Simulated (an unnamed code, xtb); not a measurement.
One start relaxed at several levels (xtb for GFN2-xTB, else the unnamed code in def2-TZVP; the unnamed code runs restricted): [Cl5Si2]+ (intended: bonds 5 Cl–Si, 1 Si–Si), torsions set: Cl1-Si2-Si4-Cl5 = -60 deg.

```xyz
7

Cl     1.8865     1.2328    -1.8076
Si     0.1589     0.9305    -0.9342
Cl    -1.3271     2.0930    -1.4563
Si    -0.1375    -0.7737     0.7638
Cl     0.3226    -2.4929    -0.1386
Cl     1.1391    -0.3095     2.2260
Cl    -2.0423    -0.6804     1.3468
```
Charge +1, spin multiplicity 1.

Bonds are judged by distance (1.2 times the sum of covalent radii, 1.32 for bridging hydrogen, 1.5 where pieces are held stiffly; atoms across a flat four-ring of two O, N, S or halogen bridges, and doubly bridged s-block atoms, are not joined).

```json
[
 {"level": "GFN2-xTB", "first stationary point": "very flat minimum (lowest mode 3i cm⁻¹; its symmetry is not resolved)", "lowering from it (kcal/mol)": "0.0", "final structure": "same bonds", "point group": "Cs", "Cl–Si bonds (Å)": "1.957 to 1.996", "Si–Si bonds (Å)": "2.422", "lowest mode (cm⁻¹)": "3i", "rough cost (core-s, shared machine)": "-"},
 {"level": "PBE", "first stationary point": "very flat minimum (lowest mode 6i cm⁻¹; its symmetry is not resolved)", "lowering from it (kcal/mol)": "0.0", "final structure": "same bonds", "point group": "Cs", "Cl–Si bonds (Å)": "1.993 to 2.017", "Si–Si bonds (Å)": "2.404", "lowest mode (cm⁻¹)": "6i", "rough cost (core-s, shared machine)": "300"},
 {"level": "PBE0", "first stationary point": "very flat minimum (lowest mode 3i cm⁻¹; its symmetry is not resolved)", "lowering from it (kcal/mol)": "0.0", "final structure": "same bonds", "point group": "Cs", "Cl–Si bonds (Å)": "1.972 to 2.000", "Si–Si bonds (Å)": "2.391", "lowest mode (cm⁻¹)": "3i", "rough cost (core-s, shared machine)": "1000"}
]
```
